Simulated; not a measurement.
[closo-1-CB4 (H on C)]- (CH₅B₄⁻). Charge -1, multiplicity 1. Geometry PBE-D4/def2-SVPD.

```csv
atom,x (Å),y (Å),z (Å)
B1,1.0479,-0.0559,-0.1000
B2,-0.4705,0.9383,0.0981
C3,0.1263,-0.0389,1.1639
B4,-0.1395,0.0430,-1.2837
B5,-0.5724,-0.8839,0.0482
H6,2.2631,-0.1227,-0.1449
H7,-1.0049,2.0172,0.2816
H8,0.2444,-0.0752,2.2508
H9,-0.2702,0.0832,-2.4884
H10,-1.2242,-1.9050,0.1742
```

Task: Estimate the orbital energies around the gap (eV) with HF/def2-TZVPD, LDA (SPW92)/def2-TZVPD, PBE-D4/def2-TZVPD, r2SCAN-D4/def2-TZVPD, PBE0-D4/def2-SVPD.

Result: 
```
orbital  HF/def2-TZVPD  LDA (SPW92)/def2-TZVPD  PBE-D4/def2-TZVPD  r2SCAN-D4/def2-TZVPD  PBE0-D4/def2-SVPD
HOMO−13        -201.01                 -169.31            -171.36               -174.67            -179.16
HOMO−12        -201.01                 -169.31            -171.36               -174.67            -179.16
HOMO−11        -199.68                 -168.34            -170.35               -173.59            -178.14
HOMO−10         -22.90                  -14.05             -14.03                -15.03             -16.40
 HOMO−9         -15.50                   -8.57              -8.56                 -9.24             -10.42
 HOMO−8         -11.77                   -5.90              -5.86                 -6.38              -7.47
 HOMO−7         -11.77                   -5.90              -5.86                 -6.38              -7.47
 HOMO−6         -11.19                   -5.64              -5.57                 -6.04              -7.17
 HOMO−5          -9.54                   -4.34              -4.32                 -4.72              -5.76
 HOMO−4          -7.65                   -3.03              -2.95                 -3.23              -4.30
 HOMO−3          -6.29                   -2.36              -2.24                 -2.46              -3.46
 HOMO−2          -6.29                   -2.36              -2.24                 -2.46              -3.46
 HOMO−1          -3.68                   -0.69              -0.51                 -0.63              -1.52
   HOMO          -3.68                   -0.69              -0.51                 -0.63              -1.52
   LUMO           4.45                    3.33               3.29                  3.85               4.50
 LUMO+1           4.71                    3.51               3.50                  4.04               4.64
 LUMO+2           4.71                    3.52               3.51                  4.04               4.64
 LUMO+3           4.85                    3.74               3.69                  4.27               4.94
 LUMO+4           6.03                    4.24               4.38                  4.79               5.50
 LUMO+5           6.70                    4.24               4.38                  4.79               5.50
```

Time and hardware: 5 timed runs behind this (inputs of 10 atoms) took 1.2 to 4.2 s of wall time each (median 2.2 s), on 4 threads of Arm Neoverse V1. Among them: PBE0-D4/def2-SVPD single point, 1.2 s; PBE-D4/def2-TZVPD single point, 2.2 s; r2SCAN-D4/def2-TZVPD single point, 4.2 s. Launch command: `dft run in.yaml --threads 4 --pin off --events-out ev --progress --plain --max-ram 3916MiB`. The times give a sense of scale, and aren't a controlled comparison. The hosts were shared, so the times are rough. The program was a development build.
